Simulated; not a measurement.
The numbers below are computed, except where a source is named.
Hf XI, configuration [Kr] 4d10 4f13 5s1 5p2 (not the ground configuration).

Code: a radial shooting solver on a logarithmic mesh with Libxc functionals. Model: non-relativistic Kohn-Sham, PBE, spin-polarised, spherical densities, point nucleus; open shells are filled with parallel spins first (spin-orbit coupling, left out, can overturn this in heavy ions); relativity is left out, which matters for an element this heavy.

Energy parts (eV):
total: -388956.41
kinetic: 388861.42
electron-nucleus: -915555.30
Hartree: 145554.81
exchange-correlation: -7817.35

Orbitals (lengths in bohr, moments of r in powers of bohr; r(max) is where P^2 peaks; r(90%) holds 90 % of the orbital's charge):
[
 {"orbital": "1s up", "occ.": "1", "eigenvalue (eV)": "-60377.70", "<1/r>": "71.45", "r(90%)": "0.0374", "<r^4>": "8.832e-07", "r(max)": "0.01396"},
 {"orbital": "1s down", "occ.": "1", "eigenvalue (eV)": "-60377.34", "<1/r>": "71.45", "r(90%)": "0.0374", "<r^4>": "8.832e-07", "r(max)": "0.01396"},
 {"orbital": "2s up", "occ.": "1", "eigenvalue (eV)": "-10003.69", "<1/r>": "16.73", "r(90%)": "0.136", "<r^4>": "0.0001449", "r(max)": "0.07613"},
 {"orbital": "2s down", "occ.": "1", "eigenvalue (eV)": "-10003.47", "<1/r>": "16.73", "r(90%)": "0.136", "<r^4>": "0.0001449", "r(max)": "0.07613"},
 {"orbital": "2p up", "occ.": "3", "eigenvalue (eV)": "-9583.749", "<1/r>": "16.76", "r(90%)": "0.122", "<r^4>": "0.00009142", "r(max)": "0.05913"},
 {"orbital": "2p down", "occ.": "3", "eigenvalue (eV)": "-9583.449", "<1/r>": "16.76", "r(90%)": "0.122", "<r^4>": "0.00009142", "r(max)": "0.05913"},
 {"orbital": "3s up", "occ.": "1", "eigenvalue (eV)": "-2392.679", "<1/r>": "6.413", "r(90%)": "0.331", "<r^4>": "0.005114", "r(max)": "0.2096"},
 {"orbital": "3s down", "occ.": "1", "eigenvalue (eV)": "-2391.776", "<1/r>": "6.414", "r(90%)": "0.331", "<r^4>": "0.005111", "r(max)": "0.2096"},
 {"orbital": "3p up", "occ.": "3", "eigenvalue (eV)": "-2199.419", "<1/r>": "6.362", "r(90%)": "0.323", "<r^4>": "0.004585", "r(max)": "0.1977"},
 {"orbital": "3p down", "occ.": "3", "eigenvalue (eV)": "-2198.542", "<1/r>": "6.363", "r(90%)": "0.323", "<r^4>": "0.004581", "r(max)": "0.1977"},
 {"orbital": "3d up", "occ.": "5", "eigenvalue (eV)": "-1839.224", "<1/r>": "6.281", "r(90%)": "0.295", "<r^4>": "0.003149", "r(max)": "0.1563"},
 {"orbital": "3d down", "occ.": "5", "eigenvalue (eV)": "-1838.530", "<1/r>": "6.282", "r(90%)": "0.295", "<r^4>": "0.003146", "r(max)": "0.1563"},
 {"orbital": "4s up", "occ.": "1", "eigenvalue (eV)": "-604.3988", "<1/r>": "2.760", "r(90%)": "0.726", "<r^4>": "0.1211", "r(max)": "0.4729"},
 {"orbital": "4s down", "occ.": "1", "eigenvalue (eV)": "-602.8326", "<1/r>": "2.760", "r(90%)": "0.725", "<r^4>": "0.1206", "r(max)": "0.4730"},
 {"orbital": "4p up", "occ.": "3", "eigenvalue (eV)": "-524.5898", "<1/r>": "2.667", "r(90%)": "0.747", "<r^4>": "0.1344", "r(max)": "0.4744"},
 {"orbital": "4p down", "occ.": "3", "eigenvalue (eV)": "-522.9723", "<1/r>": "2.668", "r(90%)": "0.746", "<r^4>": "0.1336", "r(max)": "0.4745"},
 {"orbital": "4d up", "occ.": "5", "eigenvalue (eV)": "-379.6734", "<1/r>": "2.470", "r(90%)": "0.798", "<r^4>": "0.1729", "r(max)": "0.4723"},
 {"orbital": "4d down", "occ.": "5", "eigenvalue (eV)": "-377.9217", "<1/r>": "2.473", "r(90%)": "0.795", "<r^4>": "0.1706", "r(max)": "0.4724"},
 {"orbital": "4f up", "occ.": "7", "eigenvalue (eV)": "-191.9488", "<1/r>": "2.062", "r(90%)": "0.978", "<r^4>": "0.3928", "r(max)": "0.4422"},
 {"orbital": "4f down", "occ.": "6", "eigenvalue (eV)": "-189.6956", "<1/r>": "2.076", "r(90%)": "0.965", "<r^4>": "0.3748", "r(max)": "0.4417"},
 {"orbital": "5s up", "occ.": "1", "eigenvalue (eV)": "-208.1638", "<1/r>": "1.187", "r(90%)": "1.57", "<r^4>": "2.643", "r(max)": "1.051"},
 {"orbital": "5s down", "occ.": "0", "eigenvalue (eV)": "-202.9698", "<1/r>": "1.188", "r(90%)": "1.57", "<r^4>": "2.669", "r(max)": "1.047"},
 {"orbital": "5p up", "occ.": "2", "eigenvalue (eV)": "-181.9746", "<1/r>": "1.110", "r(90%)": "1.67", "<r^4>": "3.402", "r(max)": "1.108"},
 {"orbital": "5p down", "occ.": "0", "eigenvalue (eV)": "-176.8201", "<1/r>": "1.108", "r(90%)": "1.68", "<r^4>": "3.466", "r(max)": "1.106"}
]

The highest occupied level is 5p up at -181.97 eV. The configuration is held as typed, so some empty levels lie below it. The density falls to 0.001 e/bohr^3 at r = 2.34 bohr. The spin density at the nucleus is 140.9 e/bohr^3 (1s -0.2, 2s 0.1, 3s -0.8, 4s 0.1, 5s 141.7). Spin moment in Bohr magnetons: 4.

The run behind this needed 0.16 s (wall time) on one thread (processor not recorded).
